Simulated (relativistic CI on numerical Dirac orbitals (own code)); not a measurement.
**Sensitivity of the levels of Rf⁵⁷⁺ to α and to the nuclear radius**

Computed by Dirac-Coulomb-Breit CI, KLI orbitals optimised for each configuration, derivatives by finite differences, unscaled Slater integrals, QED left out (own radial code, finite nucleus).

Configuration list (outside the closed core [Ar] 3d10): 4s2 4p6 4d10 4f, 4s2 4p6 4d9 4f2, 4s2 4p5 4d10 4f2, 4s2 4p6 4d10 5s, 4s2 4p6 4d10 5p, 4s 4p6 4d10 4f2, 4s2 4p6 4d9 4f 5s, 4s2 4p6 4d10 5d. Levels of other configurations are missing.

With x = (α/α₀)² − 1 an excitation energy changes as ω = ω₀ + qx; K = 2q/ω₀ is the relative enhancement. Terms are leading LS components, so labels can repeat. The field-shift factor is F = δν/δ⟨r²⟩ for the transition from the lowest level.

Lowest level 4s2 4p6 4d10 4f 2F°_5/2.

```tsv
Level	ω₀ (cm⁻¹)	q (cm⁻¹)	K	F (GHz/fm²)
4s2 4p6 4d10 4f 2F°_7/2	249755	233400	1.87	49.9
4s2 4p6 4d9 4f2 4F_5/2	2775174	28800	0.0208	257
4s2 4p6 4d9 4f2 4F_3/2	2777476	38950	0.028	257
4s2 4p6 4d9 4f2 4G_7/2	2808998	31160	0.0222	259
4s2 4p6 4d9 4f2 2K_13/2	2825745	18230	0.0129	258
4s2 4p6 4d9 4f2 4H_9/2	2845459	24090	0.0169	258
4s2 4p6 4d9 4f2 2D_5/2	2858829	33440	0.0234	261
4s2 4p6 4d9 4f2 4I_11/2	2862490	21240	0.0148	259
4s2 4p6 4d9 4f2 4D_3/2	2894413	39230	0.0271	263
4s2 4p6 4d9 4f2 4G_7/2	2896651	28700	0.0198	262
4s2 4p6 4d9 4f2 4P_1/2	2919086	40480	0.0277	260
4s2 4p6 4d9 4f2 2H_9/2	2927643	26670	0.0182	263
4s2 4p6 4d9 4f2 4F_7/2	3012052	258200	0.171	306
```

At this charge energies of transitions that change n are usually good to better than 1 %, and those within a shell (Δn = 0) to a few per cent.
